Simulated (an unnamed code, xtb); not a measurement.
# Isomers of C6H8O2 in order of energy

9 gas-phase structures of C6H8O2, from a drawn sample of its isomers (lower ones may exist). Each was relaxed with GFN2-xTB; where two conformers were screened, the lower at r2SCAN-D4/def2-SVP//GFN2-xTB is listed:

A. `OCC1=COC=CC1`, a singlet
B. `O=CCC1CC(=O)C1`, a singlet
C. `C[C@@H]1CCC(=O)C1=O`, a singlet
D. `O=C1C=C[C@H](O)CC1`, a singlet
E. `CCC1=COC=CO1`, a singlet
F. `C[C@]1(C=O)CCC1=O`, a singlet
G. `COc1ccc(C)o1`, a singlet
H. `O=C(O)[C@@H]1C=CCC1`, a singlet
I. `COCc1ccco1`, a singlet

Problem. Estimate their order in r2SCAN-D4/def2-SVP//GFN2-xTB energy at these geometries, lowest first.

Solution. Calculated order at r2SCAN-D4/def2-SVP//GFN2-xTB: H (0.0), C (37.8), D (60.6), G (90.2), F (103.4), B (119.7), I (129.6), A (148.8), E (189.5) kJ/mol.

Energies above the lowest of each column, in kJ/mol; the last columns are at r2SCAN-D4/def2-SVP geometries and were run for some of them only (a dash: not run or not comparable):

```
structure  GFN2-xTB  HF/STO-3G  r2SCAN-D4/def2-SVP//GFN2-xTB  r2SCAN-D4/def2-SVP  CCSD(T)/def2-SVP + ΔMP2/def2-TZVPP
        H       0.0       50.0                           0.0                 0.0                                 0.0
        C      42.2        0.0                          37.8                40.0                                48.0
        D      63.7       89.6                          60.6                63.1                                57.6
        G       9.0       30.4                          90.2                   –                                   –
        F      93.0      114.0                         103.4                   –                                   –
        B     105.6      118.4                         119.7                   –                                   –
        I      47.3       72.2                         129.6                   –                                   –
        A      97.8      142.9                         148.8                   –                                   –
        E      98.0      112.7                         189.5                   –                                   –
```

CCSD(T)/def2-SVP + ΔMP2/def2-TZVPP puts H lowest of those it was run on; HF/STO-3G picks C. Flexible structures stand in one conformer each, not always the lowest. Frequencies (GFN2-xTB) were run for C, D, H alone. The ΔMP2 step shifts differences by up to 19.4 kJ/mol, which makes them less sure. ΔMP2 is the change of the MP2 energy from the smaller to the larger basis.

Over these structures GFN2-xTB departs from r2SCAN-D4/def2-SVP//GFN2-xTB by 36.1 kJ/mol on average once a common shift is removed. The r2SCAN-D4/def2-SVP//GFN2-xTB energy: about 1.9 s on a shared host (unnamed code, xtb 6.7.1).

Hardware used for the timed runs behind this: 4 threads of Arm Neoverse V2. The machines were shared, and the unnamed code was a development build.
